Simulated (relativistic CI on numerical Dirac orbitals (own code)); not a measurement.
**Slater and spin-orbit integrals, Cn LXII**

Computed by Dirac-Coulomb-Breit CI, KLI orbitals optimised for each configuration, model QED (radiative potential, 1s self-energy scaled to tabulated hydrogen-like ionisation energies up to Z = 110 and extrapolated), unscaled Slater integrals (own radial code, finite nucleus).

Slater integrals F^k, G^k are unscaled and averaged over j, outside the closed core [Ar] 3d10 4p6 4d10; ζ comes from projecting the Hamiltonian with its Breit term on Σ l·s of the shell.

- 4s²4f⁵: F^2(4f,4f) = 471700, F^4(4f,4f) = 310080, F^6(4f,4f) = 227650, ζ(4f) = 100320 cm⁻¹; <r>(4f) = 0.2267, <r^2>(4f) = 0.0582 (bohr units).
- 4s²4f⁴5s: F^2(4f,4f) = 473960, F^4(4f,4f) = 311660, F^6(4f,4f) = 228830, ζ(4f) = 101470, G^3(4f,5s) = 65842 cm⁻¹; <r>(4f) = 0.2258, <r^2>(4f) = 0.05771, <r>(5s) = 0.3909, <r^2>(5s) = 0.1712 (bohr units).
- 4s²4f³5s²: F^2(4f,4f) = 476340, F^4(4f,4f) = 313310, F^6(4f,4f) = 230080, ζ(4f) = 102620 cm⁻¹; <r>(4f) = 0.2248, <r^2>(4f) = 0.0572 (bohr units).

Averages of the first 8 configurations, taken without configuration mixing, which lowers the lowest level and can move excited configurations by several eV; other configurations of the list can lie among them:

| Configuration | Parity | States | Average energy above the lowest level (eV) |
| --- | --- | --- | --- |
| 4s²4f⁵ | odd | 2002 | 136.7 |
| 4s²4f⁴5s | even | 2002 | 805.4 |
| 4s²4f³5s² | odd | 364 | 1493.7 |
| 4s²4f⁴5p | odd | 6006 | 1144.5 |
| 4s4f⁶ | even | 6006 | 2182.2 |
| 4s²4f³5s5p | even | 4368 | 1828.0 |
| 4s²4f³5p² | odd | 5460 | 2172.7 |
| 4s²4f⁴6s | even | 2002 | 1984.3 |

Run time: the run behind this took 1.6 s (wall time) on one thread (processor not recorded).
